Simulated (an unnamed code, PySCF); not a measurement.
Yb(CCH)3 in two programs

Yb(CCH)3 (singlet in the valence; each metal's 4f electrons, 13 of them, lie in its core potential, out of spins and levels), relaxed with PySCF 2.14.0, RKS PBE, Yb lcecp-1-SVP with ECP59, C def2-SVP, H def2-SVP; non-relativistic Hamiltonian with scalar-relativistic core potentials where named; density fitting; no spin-orbit coupling:

```xyz
10

Yb    0.0000    0.0000    0.0000
C     2.2851    0.0000    0.0000
C     3.5268    0.0000    0.0000
H     4.6112    0.0000    0.0000
C    -1.1425    1.9789    0.0000
C    -1.7634    3.0543    0.0000
H    -2.3056    3.9934    0.0000
C    -1.1425   -1.9789    0.0000
C    -1.7634   -3.0543    0.0000
H    -2.3056   -3.9934    0.0000
```

There the HOMO–LUMO gap is 3.60 eV. The 4f levels lie in the core potential and are missing.

The same geometry by the unnamed code (PBE, PAW with the 4f shell of lanthanides and the 5f shell of actinides in the valence, a periodic box with 9 Å of vacuum; gaps over both spins; site moments in spheres, but by Gaussian weights under spin-orbit coupling, so that the two can't be compared; unpaired electrons at the start: 1, along z under spin-orbit coupling; the open shells may stand above their lowest state):

```csv
spin-orbit coupling,U on f (eV),gap (eV),spin moment on Yb1 (μB),orbital moment of its f shell (μB),largest force component (eV/Å)
without,5,0.44,0.80,–,0.87
```

Task: What does the run without spin-orbit coupling and with U = 0 eV give?

Result: gap (eV): 0.10, spin moment on Yb1 (μB): 0.64, largest force component (eV/Å): 0.88. It took 3.1 min on 4 threads of Arm Neoverse V1, with other jobs on the host, peak memory 1.7 GiB.

Semilocal functionals tend to give orbital moments well under those of Hund's rules.

Without U the plane-wave gap ends on 4f levels, which the Gaussian run lacks; U moves filled and empty 4f levels apart, though the lowest empty ones can remain 4f.

An lcecp potential fixes the number of 4f electrons, so in runs with it no electron can move into or out of that shell.
